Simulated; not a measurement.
Reactions of `OCB[SiH2]F`.

Gas-phase electronic energies from the program, PBE0-D4/def2-TZVP geometries. CCSD(T)/CBS is the MP2 limit (def2-TZVPP, def2-QZVPP) plus CCSD(T) − MP2 in def2-TZVPP, frozen cores. This one scheme is used for every species. One conformer a species, not always the lowest. Close contacts that the SMILES don't draw, and that count in the energies: H···B 1.47 Å in `OCB[SiH2]F`; O···B 1.68 Å in `BCO`.

Question: Order these by ΔE at CCSD(T)/CBS, lowest first. (Best estimate.)
A. `OCB[SiH2]F` + BH₃ → `BB[SiH2]F` + CH₃OH
B. `OCB[SiH2]F` → `B[Si](C)(O)F`
C. `OCB[SiH2]F` + `[NH2][AlH2]` → `F[SiH2][NH][AlH2]` + `BCO`
D. `OCB[SiH2]F` + `NC=C=O` → `O=C=CNCO` + `B[SiH2]F`
E. `OCB[SiH2]F` + BH₃ → `BCB[SiH2]F` + H₂O
F. `OCB[SiH2]F` + `BCOCO` → `BCB[SiH2]F` + `OCOCO`

Answer: B (-2.25 eV), E (-1.42 eV), C (-1.12 eV), F (-0.73 eV), A (-0.23 eV), D (+0.48 eV).

Largest T1 diagnostic: 0.015, for `NC=C=O`.

Wall-clock times of runs on species here: CCSD(T)/def2-TZVPP single point (15 runs), 0.3 s to 4.1 min each. They ran on 2 to 4 threads of various Arm Neoverse and Intel Xeon processors (where recorded). Some shared hosts; development build.
